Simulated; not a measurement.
Reactions of FGaH4Si (`F[SiH2][GaH2]`).

Computed with an electronic-structure code on PBE0-D4/def2-TZVP structures; ΔE is electronic, products minus reactants. CCSD(T)/CBS is the MP2 limit (def2-TZVPP, def2-QZVPP) plus CCSD(T) − MP2 in def2-TZVPP, frozen cores. This one scheme is used for every species. Double bonds are as drawn, so ΔE can hold a change between cis and trans. For Ga, Ge, Se outer-core shells are correlated without core-valence functions, which leaves a few kJ/mol of doubt a bond. Scalar relativity is left out up to krypton. One conformer a species, not always the lowest.

```csv
reaction,HF/CBS(def2) (kJ/mol)
`F[SiH2][GaH2]` + `B/C=C/O` → `B/C=C\O[SiH2][GaH2]` + H–F,82
`F[SiH2][GaH2]` + `O[SiH](S)Cl` → `S[SiH](Cl)[O][GaH2]` + `F[SiH3]`,-107
`F[SiH2][GaH2]` + `C#CB(C)C` → `C#C[SiH2][GaH2]` + `CB(C)F`,-11
`F[SiH2][GaH2]` + `BC(=C)O` → `BC(=C)O[SiH2]F` + `[GaH3]`,-114
`F[SiH2][GaH2]` + CH₃NH₂ → `CN[SiH2][GaH2]` + H–F,100
`F[SiH2][GaH2]` + `BO` → `BO[SiH2]F` + `[GaH3]`,-125
`F[SiH2][GaH2]` + PH₃ → `[PH2][GaH2]` + `F[SiH3]`,-48
`F[SiH2][GaH2]` + `B[SeH]` → `B[Se][SiH2]F` + `[GaH3]`,-57
`F[SiH2][GaH2]` + `F[SiH](F)[NH][GeH3]` → `F[SiH2]N[SiH](F)F` + `[GaH2][GeH3]`,-100
`F[SiH2][GaH2]` + `[CH3][AlH][OH]` → `[CH3][AlH][O][SiH2][GaH2]` + H–F,24
```

**Question.** Give the CCSD(T)/CBS values in the same order. (Best estimate.)

**Answer.** The calculation gave: 63, -91, -15, -92, 74, -96, -47, -53, -100, 17 kJ/mol.

Largest T1 diagnostic: 0.014, for `[PH2][GaH2]`.

Wall-clock times of runs on species here (2 to 14 atoms): PBE0-D4/def2-TZVPP single point (26 runs), 0.15 to 15 s each on 2 to 4 threads, plus one NVIDIA H100 GPU for 2 of the runs; PBE0-D4/def2-TZVP vibrational analysis (22 runs), 1.2 s to 6.5 min each on 2 to 4 threads, plus one NVIDIA H100 GPU for 3 of the runs. They ran on various AMD EPYC, Arm Neoverse and Intel Xeon processors (where recorded). Some hosts and some GPUs were shared, and the program was a development build.
